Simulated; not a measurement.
The numbers below are computed, except where a source is named.
Isoelectronic series with 75 electrons, all held in the configuration [Xe] 4f14 5d5 6s2, which need not be the ground one along the series. Code: a radial shooting solver on a logarithmic mesh with Libxc functionals. Model: Dirac Kohn-Sham, PBE, spin-unpolarised, spherical densities, point nucleus; open shells fill j = l - 1/2 first. Total energies (hartree) and orbital eigenvalues (eV):

ion	E (hartree)	5d5/2	5d3/2	6s1/2	4f7/2
Re	-16717.8420	-4.8057	-5.6734	-5.8641	-40.5910
Os+	-17281.4501	-15.4841	-16.6376	-14.0829	-61.2316
Ir2+	-17856.8301	-28.5071	-29.9700	-23.9669	-85.1013
Pt3+	-18444.0665	-43.4599	-45.2579	-35.2647	-111.7023
Au4+	-19043.2615	-60.1180	-62.2786	-47.8413	-140.7632
Hg5+	-19654.5299	-78.3431	-80.8955	-61.6135	-172.1147
Tl6+	-20277.9974	-98.0428	-101.0176	-76.5263	-205.6407
Pb7+	-20913.7989	-119.1511	-122.5803	-92.5415	-241.2570
Bi8+	-21562.0782	-141.6191	-145.5361	-109.6314	-278.8992
Po9+	-22222.9881	-165.4090	-169.8488	-127.7762	-318.5166
At10+	-22896.6901	-190.4909	-195.4899	-146.9612	-360.0684
Rn11+	-23583.3549	-216.8405	-222.4367	-167.1757	-403.5205
Fr12+	-24283.1625	-244.4380	-250.6709	-188.4126	-448.8445
Ra13+	-24996.3028	-273.2666	-280.1773	-210.6669	-496.0159
Ac14+	-25722.9758	-303.3124	-310.9435	-233.9359	-545.0137
Th15+	-26463.3926	-334.5631	-342.9590	-258.2187	-595.8195
Pa16+	-27217.7757	-367.0084	-376.2152	-283.5161	-648.4170
U17+	-27986.3599	-400.6393	-410.7046	-309.8300	-702.7917
Np18+	-28769.3931	-435.4478	-446.4211	-337.1637	-758.9307
Pu19+	-29567.1374	-471.4269	-483.3595	-365.5217	-816.8222
Am20+	-30379.8700	-508.5705	-521.5155	-394.9095	-876.4553
Cm21+	-31207.8841	-546.8730	-560.8854	-425.3337	-937.8204

5d5/2 drops below 6s1/2 between Re and Os+. 5d3/2 drops below 6s1/2 between Re and Os+.

Time and hardware: 22 timed runs behind this took 0.14 to 0.16 s of wall time each (median 0.14 s), on one thread (processor not recorded).
